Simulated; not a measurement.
(Me2Al-mu-Cl)2 (C₄H₁₂Al₂Cl₂). Total charge 0; singlet. Geometry r2SCAN-D4/def2-SVP; atoms count from 1.

Cartesian coordinates in Å:
```
Al -1.531 -0.533 0.339
C -2.367 0.255 1.908
C -2.266 -1.861 -0.876
Cl 0.626 -1.208 0.931
Al 1.531 0.530 -0.343
C 2.377 -0.248 -1.911
C 2.255 1.856 0.881
Cl -0.626 1.199 -0.944
H -3.302 0.781 1.647
H -1.710 0.986 2.409
H -2.630 -0.514 2.655
H -3.194 -1.503 -1.353
H -1.563 -2.123 -1.684
H -2.519 -2.796 -0.347
H 3.318 -0.764 -1.649
H 2.634 0.525 -2.657
H 1.729 -0.985 -2.414
H 3.172 1.490 1.376
H 2.526 2.788 0.356
H 1.540 2.125 1.677
```

Question: Estimate the Mulliken populations from the PBE0/def2-TZVP orbitals of the program.

Answer: 
```json
{"atom": "Al1", "charge (e)": "0.61"}
{"atom": "C2", "charge (e)": "-0.60"}
{"atom": "C3", "charge (e)": "-0.60"}
{"atom": "Cl4", "charge (e)": "-0.25"}
{"atom": "Al5", "charge (e)": "0.61"}
{"atom": "C6", "charge (e)": "-0.60"}
{"atom": "C7", "charge (e)": "-0.60"}
{"atom": "Cl8", "charge (e)": "-0.25"}
{"atom": "H9", "charge (e)": "0.14"}
{"atom": "H10", "charge (e)": "0.14"}
{"atom": "H11", "charge (e)": "0.14"}
{"atom": "H12", "charge (e)": "0.14"}
{"atom": "H13", "charge (e)": "0.14"}
{"atom": "H14", "charge (e)": "0.14"}
{"atom": "H15", "charge (e)": "0.14"}
{"atom": "H16", "charge (e)": "0.14"}
{"atom": "H17", "charge (e)": "0.14"}
{"atom": "H18", "charge (e)": "0.14"}
{"atom": "H19", "charge (e)": "0.14"}
{"atom": "H20", "charge (e)": "0.14"}
```
Mulliken values depend strongly on the basis.

Question: And the Mayer bond orders between heavy atoms (over 0.3)?

Answer: Al1–C2 1.02 (1.94 Å); Al1–C3 1.02 (1.94 Å); Al1–Cl4 0.60 (2.34 Å); Al1–Cl8 0.60 (2.34 Å); Cl4–Al5 0.60 (2.34 Å); Al5–C6 1.02 (1.94 Å); Al5–C7 1.02 (1.94 Å); Al5–Cl8 0.60 (2.34 Å).
